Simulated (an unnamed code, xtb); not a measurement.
## Relative energy of two structures of C2H8BCaO+

Structure X: a singlet given by its coordinates. Structure Y: a singlet given by its coordinates. Both are isolated ions in the gas phase, relaxed with B3LYP/6-31G*.

X (Å):

```yaml
atoms:
  - { symbol: C, position_ang: [-2.2580, -0.5948, 2.9373] }
  - { symbol: C, position_ang: [-2.8064, 0.7135, 2.2950] }
  - { symbol: B, position_ang: [-1.7608, 1.3624, 1.3118] }
  - { symbol: Ca, position_ang: [-3.1729, -0.9766, -0.1667] }
  - { symbol: O, position_ang: [-1.8223, 0.9297, -0.0161] }
  - { symbol: H, position_ang: [-2.0059, -1.3887, 2.2121] }
  - { symbol: H, position_ang: [-2.9772, -1.0108, 3.6486] }
  - { symbol: H, position_ang: [-1.3300, -0.3962, 3.4819] }
  - { symbol: H, position_ang: [-3.7968, 0.5352, 1.8223] }
  - { symbol: H, position_ang: [-3.0378, 1.4177, 3.1018] }
  - { symbol: H, position_ang: [-1.1172, 1.2834, -0.5874] }
  - { symbol: H, position_ang: [-1.9934, -2.4736, -0.3938] }
  - { symbol: H, position_ang: [-0.9022, 2.1245, 1.6187] }
```

Close contacts (Å): C1–C2 1.56, C2–B3 1.58, C2–Ca4 3.01, B3–Ca4 3.11, B3–O5 1.40, Ca4–O5 2.34, C1–H6 1.10, C1–H7 1.09, C1–H8 1.09, C2–H9 1.11, C2–H10 1.10, B3–H13 1.19, Ca4–H12 1.92, O5–H11 0.97.

Y (Å):

```xyz
13

C    -2.3525   -3.0478   -2.3392
C     0.5188    0.3183    3.8585
B    -1.8171   -2.3248   -1.1172
Ca   -0.4187   -0.2688    1.2981
O    -1.3854   -1.7433   -0.1228
H    -1.5345   -3.5286   -2.8886
H    -3.0744   -3.8187   -2.0450
H    -2.8525   -2.3412   -3.0123
H     0.9330   -0.6722    3.6192
H     0.2824    1.2379    0.3131
H     0.9073    0.5855    4.8443
H     0.8588    1.0926    3.1567
H    -0.5769    0.2945    3.9525
```

Close contacts (Å): C1–B3 1.52, C2–Ca4 2.79, B3–O5 1.23, Ca4–O5 2.26, C1–H6 1.10, C1–H7 1.10, C1–H8 1.10, C2–H9 1.10, C2–H11 1.09, C2–H12 1.10, C2–H13 1.10, Ca4–H10 1.93.

Estimate which is lower in electronic energy at CCSD(T)/def2-SVP + ΔMP2/def2-TZVPP, and by roughly how much.

The CCSD(T)/def2-SVP + ΔMP2/def2-TZVPP calculation puts structure Y lower, by 102.2 kJ/mol.

The same difference at several levels:

```tsv
level	geometry	E(Y) − E(X) (kJ/mol)	departure from the last row (kJ/mol)	job, with rough time for the two
B3LYP/6-31G*	B3LYP/6-31G*	−129.8	−27.7	optimisation, 2.8 min
HF/def2-SVP	B3LYP/6-31G*	−117.1	−15.0	part of the CCSD(T) run
MP2/def2-SVP	B3LYP/6-31G*	−110.4	−8.3	part of the CCSD(T) run
CCSD(T)/def2-SVP	B3LYP/6-31G*	−106.7	−4.5	single point
CCSD(T)/def2-SVP + ΔMP2/def2-TZVPP	B3LYP/6-31G*	−102.2		single point, 43 s
```

None of the levels shown reverses the order. The largest departure from CCSD(T)/def2-SVP + ΔMP2/def2-TZVPP is that of B3LYP/6-31G*, 27.7 kJ/mol. A small imaginary or near-zero mode remains, so no thermal terms are given. Levels run at GFN2-xTB geometries aren't shown. The last row adds to CCSD(T) the change of the MP2 difference between the two basis sets, here +4.5 kJ/mol.

The correlated steps freeze 9 core orbitals; the last core shell of Ca is correlated, in a basis made for valence electrons. Programs: unnamed code; the last row on 2 threads of Arm Neoverse V2 on a shared host.

Run times (inputs of 13 atoms): on 2 threads of Arm Neoverse V2. The machines were shared, so the times are rough. The unnamed code was a development build.
